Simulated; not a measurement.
`C=C/C=C/C` + HI → `C/C=C/I` + ethylene  (substitution at a C–C bond)

Program: an electronic-structure code. Geometries: PBE0-D4/def2-TZVP. ΔE: electronic, gas phase. CCSD(T)/CBS adds triple-zeta CCSD(T) − MP2 to the extrapolated MP2 energy (def2 sets, frozen cores). This one scheme is used for every species. Double bonds are as drawn, so ΔE can hold a change between cis and trans. def2 core potentials past Kr. For I outer-core shells are correlated without core-valence functions, which leaves a few kJ/mol of doubt a bond. Each species was taken in one conformer, which may not be the lowest.

```tsv
level	ΔE (kJ/mol)
MP2/def2-TZVPP	36.3
HF/def2-QZVPP	43.9
```

(1) What does CCSD(T)/CBS give? (Best estimate.)

Largest T1 diagnostic among the species: 0.011.

Results:

(1) Computed: +34.8 kJ/mol. The listed levels differ from it by 1.5, 9.1 kJ/mol.

Leaving LDA and LC-ωPBE aside and taking each functional with its dispersion term where it has one, the values, not all of them listed here, spread over 10.1 kJ/mol, from ωB97M-V to B97M-V. LDA lies +13.3 kJ/mol from PBE without D4. In def2-TZVPP, CCSD(T) changes the Hartree–Fock value by −5.9 kJ/mol (the triples alone add −1.0 kJ/mol) and MP2 changes it by −8.1 kJ/mol. From BLYP to BHLYP (50 % exact exchange), in def2-TZVPP and without D4, ΔE moves by +5.5 kJ/mol.

CCSD(T)/CBS has its own doubt, a few kJ/mol and more with outer-core shells, so smaller differences from it don't rank the levels.

Wall-clock times of runs on species here (2 to 13 atoms): PBE0-D4/def2-TZVPP single point (4 runs), 0.35 to 2.4 s each; CCSD(T)/def2-TZVPP single point (4 runs), 0.8 s to 2.5 min each. They ran on 2 to 4 threads of AMD EPYC 7R13 or Arm Neoverse V1 (where recorded). Some hosts were shared with other jobs. The program was a development build.
